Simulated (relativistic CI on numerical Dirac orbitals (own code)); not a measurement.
# One change at a time: Bh XLIX

Base calculation: Dirac-Coulomb-Breit CI, separate exchange-only KLI orbitals for each configuration, model QED (radiative potential, 1s self-energy scaled to tabulated hydrogen-like ionisation energies), unscaled Slater integrals.

Configurations in the expansion (outside the closed core [Ar] 3d10): 4s²4p⁶4d¹⁰4f¹³, 4s²4p⁶4d⁹4f¹⁴, 4s²4p⁶4d¹⁰4f¹²5s, 4s²4p⁶4d¹⁰4f¹¹5s², 4s²4p⁶4d¹⁰4f¹²5p, 4s²4p⁵4d¹⁰4f¹⁴, 4s²4p⁶4d¹⁰4f¹¹5s5p, 4s²4p⁶4d⁹4f¹³5s, 4s²4p⁶4d¹⁰4f¹²5d, 4s²4p⁶4d⁹4f¹²5s², 4s²4p⁶4d¹⁰4f¹¹5p², 4s4p⁶4d¹⁰4f¹⁴, 4s²4p⁶4d⁸4f¹⁴5s, 4s²4p⁶4d¹⁰4f¹²5f, 4s²4p⁶4d⁹4f¹³5p, 4s²4p⁶4d⁸4f¹⁴5p. Levels of other configurations are missing.

The lowest level and the first level of each name with at least 55 % of one term (blank where a level has no safe partner in the second run):

| Level | Base (eV) | Shift (eV) |
| --- | --- | --- |
| 4s²4p⁶4d¹⁰4f¹³ ²F°7/2 | 0.000 | 0.000 |
| 4s²4p⁶4d¹⁰4f¹³ ²F°5/2 | 29.230 | -0.095 |
| 4s²4p⁶4d¹⁰4f¹²5s ⁴H13/2 | 367.902 | -2.221 |
| 4s²4p⁶4d¹⁰4f¹²5s ²H11/2 | 369.988 | -2.221 |
| 4s²4p⁶4d¹⁰4f¹²5s ⁴F9/2 | 370.252 | -2.220 |
| 4s²4p⁶4d¹⁰4f¹²5s ⁴H11/2 | 397.123 | -2.316 |
| 4s²4p⁶4d¹⁰4f¹²5s ⁴H9/2 | 397.135 | -2.316 |
| 4s²4p⁶4d¹⁰4f¹²5s ⁴F7/2 | 399.228 | -2.316 |
| 4s²4p⁶4d¹⁰4f¹²5s ⁴F5/2 | 400.625 | -2.316 |
| 4s²4p⁶4d¹⁰4f¹²5s ⁴P5/2 | 406.985 | -2.316 |
| 4s²4p⁶4d¹⁰4f¹²5s ²I13/2 | 408.669 | -2.315 |
| 4s²4p⁶4d¹⁰4f¹²5s ²I11/2 | 408.831 | -2.315 |
| 4s²4p⁶4d¹⁰4f¹²5s ⁴P3/2 | 411.414 | -2.316 |
| 4s²4p⁶4d¹⁰4f¹²5s ²P1/2 | 412.863 | -2.316 |

At this charge energies of transitions that change n are usually good to better than 1 %, and those within a shell (Δn = 0) to a few per cent.

Task: One thing was changed in a second run, which moved the levels as shown. Which?
A. Breit term removed
B. configuration mixing switched off
C. one mean potential for all configurations
D. QED terms removed

Result: D. QED terms removed. QED shifts follow the density of s (and p1/2) electrons at the nucleus, so configurations move by their count of such electrons; where none moves, the smaller shifts of p3/2 electrons and of j = l + 1/2 against j = l − 1/2 set the pattern.

LS names give the leading component of a level, which can be under half, so a name can repeat, a term be missing and a line seem to break the LS rules.

Timing: of two timed runs behind this, the shorter took 1.5 s of wall time and the longer 1.7 s, on one thread (processor not recorded).
